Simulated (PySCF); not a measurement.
Species: C6H7N.
InChI=1S/C6H7N/c1-6-3-2-4-7-5-6/h2-5H,1H3

Computed, not measured: PySCF, TDDFT CAM-B3LYP/def2-SVPD, vertical, gas phase, core orbitals frozen in the response. Geometry: GFN2-xTB; no solvent, vibrations or thermal averaging.

```json
{"state": "S1", "E (eV)": "5.03", "λ (nm)": "246.7", "ν̃ (cm⁻¹)": "40540", "f": "0.0046", "main configurations (H = HOMO, L = LUMO)": "H-1→L (97%)"}
{"state": "S2", "E (eV)": "5.45", "λ (nm)": "227.5", "ν̃ (cm⁻¹)": "43960", "f": "0.0002", "main configurations (H = HOMO, L = LUMO)": "H-1→L+1 (98%)"}
{"state": "S3", "E (eV)": "5.52", "λ (nm)": "224.6", "ν̃ (cm⁻¹)": "44520", "f": "0.051", "main configurations (H = HOMO, L = LUMO)": "H→L (79%), H-2→L+1 (20%)"}
{"state": "S4", "E (eV)": "6.34", "λ (nm)": "195.6", "ν̃ (cm⁻¹)": "51110", "f": "0.057", "main configurations (H = HOMO, L = LUMO)": "H→L+1 (72%), H-2→L (26%)"}
{"state": "S5", "E (eV)": "7.14", "λ (nm)": "173.7", "ν̃ (cm⁻¹)": "57580", "f": "0.0019", "main configurations (H = HOMO, L = LUMO)": "H→L+2 (91%)"}
{"state": "S6", "E (eV)": "7.35", "λ (nm)": "168.8", "ν̃ (cm⁻¹)": "59250", "f": "0.505", "main configurations (H = HOMO, L = LUMO)": "H-2→L (69%), H→L+1 (26%)"}
{"state": "S7", "E (eV)": "7.39", "λ (nm)": "167.7", "ν̃ (cm⁻¹)": "59610", "f": "0.079", "main configurations (H = HOMO, L = LUMO)": "H-1→L+2 (56%), H-1→L+4 (15%), H-2→L+1 (15%)"}
{"state": "S8", "E (eV)": "7.43", "λ (nm)": "167.0", "ν̃ (cm⁻¹)": "59890", "f": "0.427", "main configurations (H = HOMO, L = LUMO)": "H-2→L+1 (62%), H→L (15%), H-1→L+2 (13%)"}
```

Triplets (Tamm–Dancoff): T1 4.25 eV, H→L+1 (70%), H-2→L (24%); T2 4.32 eV, H-1→L (92%); T3 4.51 eV, H→L (96%).

The lowest singlet comes at 247 nm (485 kJ/mol) in the ultraviolet; it is very weak; its leading configuration is HOMO-1→LUMO (97%). The strongest level in the table is S6 at 7.35 eV (169 nm, f = 0.505). Löwdin shares by element: HOMO carbon 74% or more (atoms not listed hold the other 26%); LUMO carbon 48% or more, nitrogen 22% (atoms not listed hold the other 30%). The oscillator strengths of these states sum to 1.127; summed over the whole spectrum of an exact calculation they would give the number of electrons, 50 (Thomas–Reiche–Kuhn). Weighted by f, the mean energy of these states is 7.23 eV. The listed states span 2.40 eV, and the widest gap between neighbours is 0.82 eV (S3 to S4). No computed singlet lies in the visible range (380 to 750 nm); the lowest, at 247 nm, stands 1.76 eV above its violet end (3.26 eV). Singlets were solved by full linear response, triplets in the Tamm–Dancoff approximation.

On an x86-64 server with one thread, no GPU, shared host, this took 25 s of wall time.
